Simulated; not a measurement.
The numbers below are computed, except where a source is named.
Trend from Rf4+ to Hs4+: ionisation energy by Delta-SCF between NIST ground configurations, and size. Code: a radial shooting solver on a logarithmic mesh with Libxc functionals. Model: scalar-relativistic Kohn-Sham, BLYP, spin-polarised, spherical densities, finite nucleus; open shells are filled with parallel spins first (spin-orbit coupling, left out, can overturn this in heavy ions); Fermi nuclear charge, rms radius of each element as measured or else 0.836 A^(1/3) + 0.57 fm.

species  configuration  IE (eV)  NIST (eV)       kind  -e(HOMO) (eV)  outermost  <r> outermost (bohr)  r at 0.001 e/bohr^3 (bohr)
Rf4+         [Rn] 5f14   65.376         64     theory    56.034 (5f)         6p                  1.43                        3.06
Db4+     [Rn] 5f14 6d1   44.041         43     theory    38.477 (6d)         6d                  1.96                        3.27
Sg4+     [Rn] 5f14 6d2   46.521       47.2  semi-emp.    40.778 (6d)         6d                  1.89                        3.36
Bh4+     [Rn] 5f14 6d3   48.938       49.0  semi-emp.    43.020 (6d)         6d                  1.82                        3.40
Hs4+     [Rn] 5f14 6d4   51.303       51.2  semi-emp.    45.214 (6d)         6d                  1.76                        3.40

Reference values: NIST Atomic Spectra Database (exp. = measured, semi-emp. = semi-empirical, theory = theoretical value adopted there). Open shells are spherical and high-spin; term and fine-structure splittings are not resolved. Spin-orbit splitting is averaged out at the scalar-relativistic level.

Cost: 10 timed runs behind this took 0.37 to 0.5 s of wall time each (median 0.39 s), on one thread (processor not recorded).
